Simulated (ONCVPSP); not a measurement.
## Pseudopotential generation for Cm (Z = 96): ONCV, PBEsol, scalar-relativistic.

* Element: curium (Cm)
* Generator: ONCVPSP 4.0.1
* Type: optimised norm-conserving Vanderbilt (ONCV)
* Functional: PBEsol
* Relativity: scalar-relativistic
* Frozen core: [Xe] 4f14 5d10 6s2
* Valence charge: 16
* Reference configuration: 5f7 6p6 6d1 7s1.5 7p0.5
* Partial waves: 7s: rc 2.55 bohr, ncon 4, nbas 8, qcut 2.6 1/bohr, 2 projectors, debl 3.1 Ha; 6p+7p: rc 2.60 bohr, ncon 4, nbas 7, qcut 5 1/bohr, 3 projectors, debl 4 Ha; 6d: rc 4.00 bohr, ncon 4, nbas 8, qcut 4 1/bohr, 1 projector; 5f: rc 1.45 bohr, ncon 4, nbas 9, qcut 12.3 1/bohr, 1 projector
* Local potential: polynomial inside 1.30 bohr (lpopt 5, dvloc0 1 Ha)
* Core correction: Teter function, fcfact 3.75, rcfact 1.3

Problem. Does the generator finish with these settings?

Solution. No. ONCVPSP 4.0.1 stopped with "optimize: ERROR ps0norm > uunorm, code will stop": the continuity conditions at rc already need more norm inside rc than the all-electron wave has, so norm conservation cannot be met. It happened in the s channel.

Time and hardware: the ONCVPSP run behind this lasted 0.54 s of wall time on one thread (processor not recorded).
